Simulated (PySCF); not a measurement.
Compound: Hf(C5H4Br)Cl3, C5H4BrCl3Hf (singlet state).
SMILES: `[Cl][Hf+]1234([Cl])([Cl])<-[cH]5[cH]->1[cH]->2[c-]->3(Br)[cH]->45`

The closed-shell ground state was solved at several levels (PySCF, density fitting, gas phase). Isolated species at its PBE0-D3(BJ)/def2-SVP geometry, gas phase. Atoms past krypton carry effective core potentials; spin–orbit coupling is left out.

```tsv
level	basis functions	HOMO (eV)	LUMO (eV)	gap (eV)	dipole (D)
B3LYP/def2-SVPD	289	-7.49	-2.16	5.33	3.95
PBE0/pcSseg-1 (def2-TZVP on Hf)	258	-7.76	-1.91	5.85	4.03
```

Task: What might B3LYP/pcSseg-1 (def2-TZVP on Hf) (258 basis functions) give for the same quantities?

Result: HOMO -7.47 eV, LUMO -2.06 eV, gap 5.41 eV, dipole 3.95 D.

Task: Over all these levels, which gives the widest orbital gap and which the narrowest?

Result: PBE0/pcSseg-1 (def2-TZVP on Hf) (global hybrid, 25 % exact exchange) has the widest, 5.85 eV, and B3LYP/def2-SVPD (global hybrid, 20 % exact exchange) the narrowest, 5.33 eV. Functional and basis both differ between the two, so the spread mixes both effects.

Task: How far do the dipole and the HOMO energy spread over the levels?

Result: The dipole runs from 3.95 to 4.03 D (mean 3.97 D) and the HOMO from -7.76 to -7.47 eV.

Wall-clock times with 14 atoms in the input: B3LYP/pcSseg-1 Hf:def2-TZVP NMR shielding, 97 s; PBE0/pcSseg-1 Hf:def2-TZVP NMR shielding, 2.5 min; TDDFT B3LYP/def2-SVPD, 17 min. They ran on one thread of AMD EPYC. Each time covers all that its run computed. The hosts were shared with other jobs.
